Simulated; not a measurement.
Excited configurations of Pu I: one electron is placed in a higher orbital outside [Rn] 5f6 7s1. The ground configuration is [Rn] 5f6 7s2. Method: scalar-relativistic Kohn-Sham, r2SCAN, spin-polarised, spherical densities, finite nucleus; open shells are filled with parallel spins first (spin-orbit coupling, left out, can overturn this in heavy ions); meta-GGA in the generalised Kohn-Sham scheme; Fermi nuclear charge, rms radius 5.8948 fm; computed with a radial shooting solver on a logarithmic mesh with Libxc functionals. Excitation = E - E(ground); binding = E(ion) - E, where the ion is the core of charge +1; n* = 1/sqrt(2 binding) in atomic units, and the quantum defect is n - n*.

\begin{tabular}{lrrrr}
outer orbital & excitation (eV) & binding (eV) & quantum defect & <r> (bohr) \\ \hline
6d & 1.307 & 4.125 & 4.184 & 3.666 \\
7p & 1.847 & 3.585 & 5.052 & 5.670 \\
7f & 4.825 & 0.607 & 2.267 & 29.82 \\
\end{tabular}

The Delta-SCF ionisation energy is 5.432 eV (NIST Atomic Spectra Database: 6.026 eV, measured). Self-interaction in the functional shifts the binding energies and quantum defects, so they are the method's values and not measured ones. Open shells are spherical and high-spin; term and fine-structure splittings are not resolved. Spin-orbit splitting is averaged out at the scalar-relativistic level.

Cost: 5 timed runs behind this took 0.4 to 0.54 s of wall time each (median 0.42 s), on one thread of Arm Neoverse N1. The hosts were shared with other jobs, which can slow a run.
